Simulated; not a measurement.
Reactions of CH6BGa, SMILES `B[CH2][GaH2]`.

Calculated with an electronic-structure code (gas phase, PBE0-D4/def2-TZVP geometries, no zero-point term in ΔE). CBS: MP2 limit from def2 TZ/QZ plus the TZ coupled-cluster correction, frozen cores. This one scheme is used for every species. DFT in def2-TZVPP. For Br, Ga outer-core shells are correlated without core-valence functions, which leaves a few kJ/mol of doubt a bond. Scalar relativity is left out up to krypton. One conformer a species, not always the lowest. Close contacts that the SMILES don't draw, and that count in the energies: Ga···N 2.25 Å in `F[SiH2]/N=[CH]/[GaH2]`.

```
                                                                reaction  CCSD(T)/CBS(def2) (eV)
                                   `B[CH2][GaH2]` + H₂ → `[GaH3]` + `BC`                       ?
`B[CH2][GaH2]` + `[CH2]1[NH][AlH]1` → `B[N]1[CH2][AlH]1` + `[CH3][GaH2]`                   -1.04
                       `B[CH2][GaH2]` + `BC=C` → `BBC=C` + `[CH3][GaH2]`                    0.50
                               `B[CH2][GaH2]` + H–F → `[F][GaH2]` + `BC`                   -0.71
          `B[CH2][GaH2]` + `C=N[SiH2]F` → `F[SiH2]/N=[CH]/[GaH2]` + `BC`                    0.38
                               `B[CH2][GaH2]` + H₂ → `[CH3][GaH2]` + BH₃                    0.27
                             `B[CH2][GaH2]` + `CBO` → `BCCBO` + `[GaH3]`                       ?
                              `B[CH2][GaH2]` + HBr → `[GaH2][Br]` + `BC`                   -1.18
                   `B[CH2][GaH2]` + `CC(N)O` → `BNC(C)O` + `[CH3][GaH2]`                   -1.19
                 `B[CH2][GaH2]` + `BC(C)F` → `BC(B)(C)F` + `[CH3][GaH2]`                       ?
```

Question: Fill in the missing values. (Estimate.)

Answer: Computed: `B[CH2][GaH2]` + H₂ → `[GaH3]` + `BC`: +0.13 eV; `B[CH2][GaH2]` + `CBO` → `BCCBO` + `[GaH3]`: +0.98 eV; `B[CH2][GaH2]` + `BC(C)F` → `BC(B)(C)F` + `[CH3][GaH2]`: +0.38 eV.

Largest T1 diagnostic: 0.015, for `F[SiH2]/N=[CH]/[GaH2]`.

Wall times of runs on species here (2 to 13 atoms): PBE0-D4/def2-TZVPP single point (22 runs), 0.05 to 3.5 s each on 2 to 4 threads; PBE0-D4/def2-TZVP relaxation (22 runs), 0.15 to 40 s each on 2 to 4 threads; CCSD(T)/def2-TZVPP single point (22 runs), 0.1 s to 2.9 min each on 2 to 4 threads; PBE0-D4/def2-TZVP vibrational analysis (18 runs), 0.15 s to 2.1 min each on 2 threads. They ran on various AMD EPYC and Arm Neoverse processors (where recorded). Some hosts were shared with other jobs. The program was a development build.
